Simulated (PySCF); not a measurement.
Species: Ag(CO)F, CAgFO (singlet state).
SMILES: `[O+]#[C-]->[Ag][F]`

The closed-shell ground state was solved at several levels (PySCF, density fitting, gas phase). Geometry: PBE0-D3(BJ)/def2-SVP; no solvent, vibrations or thermal averaging. Atoms past krypton carry effective core potentials; spin–orbit coupling is left out.

```
                           level  basis functions  total energy (Eh)  HOMO (eV)  LUMO (eV)  gap (eV)  dipole (D)
             CAM-B3LYP/def2-SVPD              100          -359.8972      -9.94      -1.56      8.38        5.78
B3LYP/pcSseg-1 (def2-TZVP on Ag)               91          -360.2206      -8.18      -2.80      5.38        5.08
```

**Question.** Estimate the row for PBE0/pcSseg-1 (def2-TZVP on Ag), a basis of 91 functions; the other rows only guide the guess.

**Answer.** Total energy -359.9343 Eh, HOMO -8.34 eV, LUMO -2.55 eV, gap 5.79 eV, dipole 5.26 D.

**Question.** Over all these levels, which gives the widest orbital gap and which the narrowest?

**Answer.** CAM-B3LYP/def2-SVPD (range-separated hybrid) has the widest, 8.38 eV, and B3LYP/pcSseg-1 (def2-TZVP on Ag) (global hybrid, 20 % exact exchange) the narrowest, 5.38 eV. Functional and basis both differ between the two, so the spread mixes both effects.

**Question.** How far do the dipole and the HOMO energy spread over the levels?

**Answer.** The dipole runs from 5.08 to 5.78 D (mean 5.37 D) and the HOMO from -9.94 to -8.18 eV.

Wall time of the runs with 4 atoms in the input: B3LYP/pcSseg-1 Ag:def2-TZVP NMR shielding, 3.4 s; PBE0/pcSseg-1 Ag:def2-TZVP NMR shielding, 4.6 s; TDDFT CAM-B3LYP/def2-SVPD, 26 s. They ran on one thread (processor not recorded). Each time covers all that its run computed.
